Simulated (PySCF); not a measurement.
Coordinates in bohr (charge -1 multiplicity 1):
```
At    0.0000    0.0000   -0.5842
S     3.8582    0.0000    1.9138
S    -3.8582    0.0000    1.9138
```

These are results of PBE0 in PySCF with At def2-TZVPD with ECP60, S def2-TZVPD; scalar-relativistic core potentials, no spin–orbit coupling; density-fitted integrals, not measurements.

This geometry of AtS₂⁻ is a stationary point at this level.

Question: What is the point group?

Answer: C2v.

Question: Is it a minimum?

Answer: Yes: all harmonic wavenumbers are real.

Question: What are the dipole moment and the gap between the highest occupied and lowest empty levels?

Answer: 5.65 D about the centre of mass and 2.88 eV.

Question: Give the ideal-gas entropy at 298.15 K and 1 bar by parts.

Answer: translation 178.9, rotation 108.9, vibration 23.4, spin 0.0; total 311.1 J/(mol K).

Only a few start shapes were tried, so a lower isomer may exist. The lowest empty level of this anion is unbound, so it and the gap depend on the basis. With an element this heavy the missing spin–orbit coupling can shift these numbers.

The PySCF run behind this (3 atoms in its input) took 31 s (wall time) on 4 threads (processor not recorded).
